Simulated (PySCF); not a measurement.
W(SeMe2)(CO)5, C₇H₆O₅SeW (singlet state).
Bonds: W1–Se2, W1–C11, W1–C13, W1–C15, W1–C17, W1–C19, Se2–C3, Se2–C4, C11–O12, C13–O14, C15–O16, C17–O18, C19–O20. Hydrogens: H5, H6, H7 on C3; H8, H9, H10 on C4.

The closed-shell ground state was solved at several levels (PySCF, density fitting, gas phase). Isolated species at its PBE0-D3(BJ)/def2-SVP geometry, gas phase. Atoms past krypton carry effective core potentials; spin–orbit coupling is left out.

| level | basis functions | HOMO (eV) | LUMO (eV) | gap (eV) | dipole (D) |
| --- | --- | --- | --- | --- | --- |
| PBE0/pcSseg-1 (def2-TZVP on W) | 315 | -6.33 | -1.87 | 4.46 | 5.65 |
| CAM-B3LYP/def2-SVPD | 379 | -7.37 | -0.97 | 6.40 | 5.72 |

**Question.** What might KT2/pcSseg-1 (def2-TZVP on W) (315 basis functions) give for the same quantities?

**Answer.** HOMO -5.60 eV, LUMO -2.68 eV, gap 2.92 eV, dipole 5.54 D.

**Question.** Over all these levels, which gives the widest orbital gap and which the narrowest?

**Answer.** CAM-B3LYP/def2-SVPD (range-separated hybrid) has the widest, 6.40 eV, and KT2/pcSseg-1 (def2-TZVP on W) (GGA) the narrowest, 2.92 eV. Functional and basis both differ between the two, so the spread mixes both effects.

**Question.** How far do the dipole and the HOMO energy spread over the levels?

**Answer.** The dipole runs from 5.54 to 5.72 D (mean 5.64 D) and the HOMO from -7.37 to -5.60 eV.

Wall-clock times with 20 atoms in the input: KT2/pcSseg-1 W:def2-TZVP NMR shielding, 97 s; PBE0/pcSseg-1 W:def2-TZVP NMR shielding, 1.7 min; TDDFT CAM-B3LYP/def2-SVPD, 3.7 min. They ran on 2 threads of Intel Xeon Platinum 8488C. The times give a sense of scale, and aren't a controlled comparison. The hosts were shared with other jobs, which can slow a run.
